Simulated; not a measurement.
Compare A (`OBSCO`) with its isomer B (`COB(O)S`).

Isolated molecules relaxed with PBE0-D4/def2-TZVP; ΔE leaves out vibrations. CCSD(T)/CBS is the MP2 limit (def2-TZVPP, def2-QZVPP) plus CCSD(T) − MP2 in def2-TZVPP, frozen cores. This one scheme is used for every species. DFT in def2-TZVPP. B3LYP here is the variant with VWN-RPA as its local correlation; programs differ in this. Each species was taken in one conformer, which may not be the lowest.

Problem. Which isomer does CCSD(T)/CBS put lower? Give the gap. (Estimate.)

Solution. The calculation gave: B, by 38.3 kcal/mol.

Problem. Give E(B) − E(A) in kcal/mol with HF/def2-TZVPP, CCSD/def2-TZVPP, B3LYP, r2SCAN-D4, B2PLYP, PBE0-D4, B3LYP-D4. (Estimate.)

Solution. The program gave: HF/def2-TZVPP -42.3, CCSD/def2-TZVPP -39.9, B3LYP -38.5, r2SCAN-D4 -38.4, B2PLYP -38.9, PBE0-D4 -37.3, B3LYP-D4 -38.5. None reverses the order clearly.

Largest T1 diagnostic: 0.013.

In def2-TZVPP, CCSD(T) changes the Hartree–Fock value by +3.1 kcal/mol (the triples alone add +0.8 kcal/mol) and MP2 changes it by +3.2 kcal/mol. From PBE to PBE0 (25 % exact exchange), in def2-TZVPP and without D4, E(B) − E(A) moves by −1.8 kcal/mol.

Wall times of runs on species here (10 atoms): PBE0-D4/def2-TZVPP single point (2 runs), 2.5 to 4.3 s each on 2 to 4 threads; CCSD(T)/def2-TZVPP single point (2 runs), 12 to 92 s each on 2 to 4 threads, plus one NVIDIA H100 GPU for one of the runs. They ran on AMD EPYC 7R13 or Arm Neoverse V2. The hosts and some GPUs were shared with other jobs. The program was a development build.
